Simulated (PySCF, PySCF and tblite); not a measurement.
A run on one conformer of C₈H₁₆F₂O₂S, numbered as in [CH3:1][CH2:2][C@H:3]([CH3:4])[O:5][C:6]([F:7])([F:8])[S:9][CH2:10][CH2:11][O:12][CH3:13], from an ensemble study. The sound level was B3LYP/6-31G* on GFN2-xTB geometries.

Input:

```
{"job": {"xc": "B3LYP", "basis": "6-31G*", "scf": {"max_cycle": 5}, "kind": "nmr", "pop": false}, "charge": 0, "multiplicity": 1}
C     -3.236353    -1.468727     0.855040
C     -2.699402    -0.953250    -0.474582
C     -1.995697     0.393718    -0.327671
C     -1.564170     0.976139    -1.667235
O     -0.810029     0.168836     0.491499
C     -0.536622     1.062462     1.423404
F     -1.510715     1.167927     2.365803
F     -0.441007     2.334155     0.922059
S      1.025379     0.622596     2.263208
C      2.147648     0.742108     0.835247
C      2.184442    -0.555929     0.024347
O      2.935119    -0.440688    -1.157033
C      4.329892    -0.393306    -0.970842
H     -3.719918    -2.432316     0.718196
H     -2.426280    -1.586903     1.570248
H     -3.961710    -0.772770     1.270807
H     -3.518475    -0.831863    -1.184827
H     -1.986726    -1.667781    -0.888984
H     -2.648147     1.097885     0.201003
H     -2.435627     1.130221    -2.297016
H     -0.880085     0.292800    -2.164489
H     -1.063643     1.930944    -1.526144
H      3.121337     0.965826     1.269779
H      1.827892     1.581221     0.218212
H      2.572996    -1.366487     0.658366
H      1.172461    -0.812099    -0.296481
H      4.654052     0.551176    -0.521110
H      4.672349    -1.223716    -0.342543
H      4.771132    -0.484230    -1.961518
```

Command: OMP_NUM_THREADS=1 python ens_run.py task.json out

Output:

```
final grid: 232992 points
cycle   1  E = -1062.5197708116  dE =  1.629e+00  |g| = 1.156e+00  |ddm| = 4.850e+00
cycle   2  E = -1062.2105778498  dE =  3.092e-01  |g| = 1.774e+00  |ddm| = 2.192e+00
cycle   3  E = -1062.7724726755  dE = -5.619e-01  |g| = 1.331e-01  |ddm| = 1.412e+00
cycle   4  E = -1062.7761186046  dE = -3.646e-03  |g| = 5.179e-02  |ddm| = 1.798e-01
cycle   5  E = -1062.7766712332  dE = -5.526e-04  |g| = 1.548e-02  |ddm| = 5.174e-02
SCF not converged, last energy = -1062.7766712332
```

Problem. What is wrong with this calculation?

Solution. The setting at fault: too few SCF cycles. No converged result was reached.
